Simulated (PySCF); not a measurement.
B(H)3(PH3) (BH₆P), SMILES B.P (of its parts, which are bonded in the computed structure), neutral, multiplicity 1.

Geometry optimised at PBE-D3(BJ)/def2-TZVP. The isomer is the one that the SMILES or the coordinates give; other isomers of the formula were not compared.

Computed with PBE-D3(BJ)/def2-TZVP (PySCF 2.14.0).

Frequencies are harmonic and unscaled.

Modes within 1.5 cm⁻¹ of each other (mostly degenerate sets) share a row, with their intensities summed.

Q: List the normal modes with their intensities. (Estimate from the structure and the level; the computed values follow.)

A: 
```tsv
mode	ν (cm⁻¹)	IR (km/mol)	moving atoms (share of kinetic energy)
1	244	0.0	H 100 %
2–3	367	0.0	H 97 %
4	575	9.4	B 58 %, P 25 %, H 17 %
5–6	802	9.5	H 73 %, B 18 %, P 9 %
7	980	173.3	H 89 %
8	1047	0.5	H 85 %, B 12 %
9–10	1083	1.9	H 100 %
11–12	1103	10.6	H 95 %
13	2387	49.7	H 98 %
14–15	2398	24.5	H 96 %
16	2404	22.0	H 98 %
17–18	2492	174.4	H 89 %, B 11 %
```
